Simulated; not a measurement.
The B1–Cl4 bond of BClH2 (SMILES BCl) is stretched (multiplicity 1, the rest rigid).
Geometry at rest (charge 0, multiplicity 1):
```csv
atom,x (Å),y (Å),z (Å)
B,-0.0167,-0.3990,-1.1183
H,-1.0656,-0.4900,-1.6631
H,1.0164,-0.6832,-1.6253
Cl,0.0078,0.1864,0.5224
```

Frozen-core correlation.

Run with an electronic-structure code.

Energies above the point at 1.742 Å (the B3LYP-D3(BJ) bond length), FIC-MRCISD+Q on CASSCF(6,4)/cc-pV(T+d)Z (kcal/mol): 11.54 at 1.568 Å; 6.47 at 1.916 Å; 123.86 at 5.575 Å.

Take the last value as the depth D of a Morse curve D(1 − e^(−a(R − R₀)))², fit a and R₀ to the two near points, and test it at 2.352 and 3.049 Å.


With D = 123.9, both near points (counted from the curve's value at 1.742 Å) are met by a = 1.51 Å⁻¹ and R₀ = 1.745 Å, so k = 2Da² = 563 kcal/(mol Å²). The curve then gives 44.6 and 91.6 kcal/mol; the level itself gives 44.3 and 95.7, so Morse is off by 0.3 and -4.0.

Doubts at one or more of the structures used: active orbitals that take no part (FIC-MRCISD+Q on CASSCF(6,4)/cc-pV(T+d)Z).
